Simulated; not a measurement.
ClH2InO, SMILES `[OH][InH][Cl]`. Charge 0, multiplicity 1. In: def2 effective core potential.

Cartesian coordinates in Å:
```
O 1.020 -0.372 -1.050
In -0.234 0.535 0.165
Cl -1.263 -1.031 1.555
H 1.032 -1.322 -0.903
H -0.555 2.190 0.234
```

(1) List the harmonic frequencies (cm⁻¹, unscaled) at PBE0-D4/def2-TZVP. (Best estimate.)

(2) Is this a minimum?

(3) Give the ideal-gas thermochemistry at 298.15 K and 1 bar (rigid rotor, harmonic oscillator; point group Cs, symmetry number 1).

Answers

(1) The calculation gave: 121, 342, 349, 431, 439, 622, 833, 1925, 3881.

(2) Yes, all 9 modes are real.

(3) Zero-point energy 53.5 kJ/mol; H(298) − E = 69.2 kJ/mol; entropy 314.0 J/(mol·K), of which translation 172.8, rotation 108.9, vibration 32.4; G(298) − E = -24.4 kJ/mol.

Wall times of runs on this molecule (5 atoms): PBE0-D4/def2-TZVP relaxation, 16 s; PBE0-D4/def2-TZVP vibrational analysis, 59 s. They ran on 2 threads (processor not recorded). The program was a development build.
